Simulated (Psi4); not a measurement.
C5H15N2Si, charge -1, singlet, geometry from GFN2-xTB (a state made from the parent by changing its charge) (a gas-phase anion, which may not be bound at this level), with bond 19-7 at 1.3 times its length. Base run: HF/STO-3G in Psi4 1.11.

Input for Psi4:
```
memory 2 GB

molecule mol {
-1 1
  C     2.296184   -1.766060   -0.477634
  N     0.919147   -1.411609   -0.348589
  Si    0.367123    0.107680   -0.007128
  C     0.963232    1.600382   -1.088890
  C     0.643553    0.836469    1.787345
  N    -1.380046    0.070996   -0.267206
  C    -2.138662    1.233041    0.054757
  C    -2.048117   -1.128763    0.119652
  H     2.366824   -2.788635   -0.879331
  H     2.873108   -1.112344   -1.158917
  H     2.845069   -1.762582    0.483834
  H     2.028396    1.476363   -1.274342
  H     0.831702    2.581448   -0.635371
  H     0.468779    1.608951   -2.056793
  H     1.704254    0.948939    2.007784
  H     0.234211    0.153893    2.531060
  H     0.174544    1.807507    1.945270
  H    -2.348183    1.330691    1.139596
  H    -1.442508    2.388722   -0.366237
  H    -3.115376    1.210851   -0.457062
  H    -2.293170   -1.149886    1.199289
  H    -2.993946   -1.245386   -0.433038
  H    -1.383623   -1.955479   -0.103926
}

set basis sto-3g
set reference rhf

energy('scf')
print_variables()
```

The base run was repeated with changes; each row names its change, and settings that it needs were set with it.

```csv
change,ΔE vs base (µEh),SCF cycles,basis functions,outcome
base,0.0,8,59,converged
guess = core,0.0,13,59,converged
df_basis_scf = cc-pvtz-jkfit,1117,8,59,converged
puream = true,0.0,8,59,converged
d_convergence = 1e-4,0.1,7,59,converged
scf_initial_accelerator = none,0.0,8,59,converged
basis_guess = sto-3g,0.0,1,59,converged
df_basis_scf = cc-pvqz-jkfit,1028,8,59,converged
ints_tolerance = 1e-8,0.0,8,59,converged
df_basis_scf = def2-universal-jkfit,0.0,8,59,converged
basis_guess = true,0.0,7,59,converged
diis_max_vecs = 15,0.0,8,59,converged
damping_percentage = 50,-,-,59,not converged
```

A gas-phase anion may not be bound at this level; its values then depend on the basis.
